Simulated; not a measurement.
Ra3+, 85 electrons, occupied as [Hg] 6p3 7p2 (not the ground configuration). Calculated with a radial shooting solver on a logarithmic mesh with Libxc functionals: Dirac Kohn-Sham, HCTH/407, spin-unpolarised, spherical densities, finite nucleus; open shells are shared between the two j in proportion to 2j + 1; Fermi nuclear charge, rms radius 5.7211 fm.

Unscreened Slater integrals over Kohn-Sham orbitals (hartree). Large and small components are both included.

| integral | value |
|---|---|
| F0(7p3/2,7p3/2) | 0.21853 |
| F2(7p3/2,7p3/2) | 0.12189 |
| F0(7p3/2,7p1/2) | 0.22602 |
| G2(7p3/2,7p1/2) | 0.12166 |
| F0(7p3/2,6p3/2) | 0.26670 |
| F2(7p3/2,6p3/2) | 0.084551 |
| G0(7p3/2,6p3/2) | 0.015468 |
| G2(7p3/2,6p3/2) | 0.022423 |
| F0(7p3/2,6p1/2) | 0.27045 |
| G2(7p3/2,6p1/2) | 0.023624 |
| F0(7p1/2,7p1/2) | 0.23491 |
| F0(7p1/2,6p3/2) | 0.28321 |
| G2(7p1/2,6p3/2) | 0.024551 |
| F0(7p1/2,6p1/2) | 0.28738 |
| G0(7p1/2,6p1/2) | 0.015901 |
| F0(6p3/2,6p3/2) | 0.46064 |
| F2(6p3/2,6p3/2) | 0.25401 |
| F0(6p3/2,6p1/2) | 0.48194 |
| G2(6p3/2,6p1/2) | 0.25475 |
| F0(6p1/2,6p1/2) | 0.50820 |

Cost: the run behind this needed 0.26 s (wall time) on one thread of Arm Neoverse N1. The host was shared with other jobs, which can slow a run.
